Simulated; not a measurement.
A set of 12 reactions (hydrogenolysis), with CCSD(T)/CBS values in kJ/mol:

```json
{"reaction": "`BC(B)(C)F` + H₂ → `BC(C)F` + BH₃", "ΔE": "-10.8"}
{"reaction": "`BP[SiH](C)F` + H₂ → `C[SiH](F)P` + BH₃", "ΔE": "32.7"}
{"reaction": "`C[SiH](F)[SiH2]Cl` + H₂ → `[SiH3]Cl` + `C[SiH2]F`", "ΔE": "-28.4"}
{"reaction": "`[SH][Sn]([Cl])([Cl])[Cl]` + H₂ → `[SH][SnH]([Cl])[Cl]` + HCl", "ΔE": "66.4"}
{"reaction": "`ClBC[O][GeH3]` + H₂ → `C[O][GeH3]` + `BCl`", "ΔE": "-17.1"}
{"reaction": "`CCB(O)O[SiH3]` + H₂ → `CCBO` + `O[SiH3]`", "ΔE": "122.2"}
{"reaction": "`C=C[SiH2][SiH2]O` + H₂ → `C=C[SiH2][SiH3]` + H₂O", "ΔE": "55.0"}
{"reaction": "`[OH][In]([SH])[O][SiH3]` + H₂ → `[OH][InH][SH]` + `O[SiH3]`", "ΔE": "28.1"}
{"reaction": "`C[O][In]([Cl])[Cl]` + H₂ → `C[O][InH][Cl]` + HCl", "ΔE": "79.1"}
{"reaction": "`C[CH2][Al]([CH3])[F]` + H₂ → `C[CH2][AlH][CH3]` + H–F", "ΔE": "179.3"}
{"reaction": "`N[SiH2]C[SiH](N)F` + H₂ → `N[SiH2]C[SiH2]N` + H–F", "ΔE": "145.3"}
{"reaction": "`N[Si]1(F)CS1` + H₂ → `F[SiH]1CS1` + NH₃", "ΔE": "47.3"}
```

Program: an electronic-structure code. Geometries: PBE0-D4/def2-TZVP. ΔE: electronic, gas phase. CCSD(T)/CBS is the MP2 limit (def2-TZVPP, def2-QZVPP) plus CCSD(T) − MP2 in def2-TZVPP, frozen cores. This one scheme is used for every species. Functionals use def2-TZVPP. B3LYP here is the variant with VWN-RPA as its local correlation; programs differ in this. def2 core potentials past Kr. For Ge, In, Sn outer-core shells are correlated without core-valence functions, which leaves a few kJ/mol of doubt a bond. Scalar relativity is left out up to krypton. One conformer a species, not always the lowest.

(1) Give the mean, mean absolute and largest difference (level minus CCSD(T)/CBS, kJ/mol) for: PBE-D4, r2SCAN-D4, B3LYP-D4, ωB97M-V, PBE, PBE0, B3LYP, MP2/def2-TZVPP, SCS-MP2/def2-TZVPP, CCSD(T)/def2-TZVPP, MP2/def2-QZVPP, SCS-MP2/def2-QZVPP, HF/CBS(def2), MP2/CBS(def2). (Estimate.)

The largest T1 diagnostic in the set is 0.016, for `[OH][InH][SH]` (customary mark 0.02).

CCSD(T)/CBS is a level of theory with its own doubt, and the functionals carry their triple-zeta basis error, so these figures describe this set and don't rank the functionals.

Answers

(1) The program gave:
```csv
level,mean,mean absolute,largest
PBE-D4,2.7,9.1,29.5
r2SCAN-D4,5.5,6.9,18.8
B3LYP-D4,0.2,3.1,-8.8
ωB97M-V,-1.0,4.1,-13.1
PBE,-2.4,9.8,23.5
PBE0,-5.8,8.4,-22.9
B3LYP,-8.0,8.9,-19.5
MP2/def2-TZVPP,2.8,3.5,6.6
SCS-MP2/def2-TZVPP,-2.9,4.3,-12.1
CCSD(T)/def2-TZVPP,-3.1,3.2,-8.0
MP2/def2-QZVPP,4.7,5.1,8.4
SCS-MP2/def2-QZVPP,-1.0,4.3,-10.5
HF/CBS(def2),-19.6,19.9,-71.6
MP2/CBS(def2),5.9,5.9,10.5
```

Wall-clock times of runs on species here (2 to 15 atoms): PBE-D4/def2-TZVPP single point (33 runs), 0.1 to 23 s each on 2 to 4 threads, plus one NVIDIA H100 GPU for 3 of the runs; r2SCAN-D4/def2-TZVPP single point (33 runs), 0.2 to 30 s each on 2 to 4 threads, plus one NVIDIA H100 GPU for 3 of the runs; MP2/def2-QZVPP single point (23 runs), 3.8 to 40 s each on 2 to 4 threads, plus one NVIDIA H100 GPU for 3 of the runs; PBE0-D4/def2-TZVP vibrational analysis (25 runs), 0.15 s to 4 min each on 2 to 4 threads, plus one NVIDIA H100 GPU for one of the runs. They ran on various AMD EPYC, Arm Neoverse and Intel Xeon processors (where recorded). Some hosts and some GPUs were shared with other jobs. The program was a development build.
